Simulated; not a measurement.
`BN[SiH2]C` → `C[SiH2]BN`  (isomerisation)

Calculated with an electronic-structure code (gas phase, PBE0-D4/def2-TZVP geometries, no zero-point term in ΔE). CBS: MP2 limit from def2 TZ/QZ plus the TZ coupled-cluster correction, frozen cores. This one scheme is used for every species. DFT in def2-TZVPP. HSE06 is defined as in plane-wave codes. One conformer a species, not always the lowest.

CCSD(T)/CBS gives +65.2 kJ/mol.

(1) Another level gave +44.2 kJ/mol. Which?
A. revPBE/def2-TZVPP
B. HSE06/def2-TZVPP
C. B2PLYP/def2-TZVPP
D. BLYP/def2-TZVPP

Largest T1 diagnostic among the species: 0.012.

Results:

(1) A. revPBE 44.2, HSE06 51.8, B2PLYP 66.1, BLYP 56.7 kJ/mol.

From BLYP to BHLYP (50 % exact exchange), in def2-TZVPP and without D4, ΔE moves by +13.2 kJ/mol. At CCSD(T), def2-SVP lies −9.9 kJ/mol from the extrapolated value and def2-TZVPP −1.0 kJ/mol. Leaving LDA and LC-ωPBE aside and taking each functional with its dispersion term where it has one, the values, not all of them listed here, spread over 24.4 kJ/mol, from PBE-D4 to BHLYP-D4.

CCSD(T)/CBS has its own doubt, a few kJ/mol and more with outer-core shells, so smaller differences from it don't rank the levels.

Wall-clock times of runs on species here (12 atoms): LC-wPBE/def2-TZVPP single point (2 runs), 3.8 to 4.2 s each on 2 threads; CCSD(T)/def2-TZVPP single point (2 runs), 3.9 s to 10 min each on 2 threads, plus one NVIDIA H100 GPU for one of the runs. The processor was Arm Neoverse V2 (where recorded). Some hosts and some GPUs were shared, and the program was a development build.
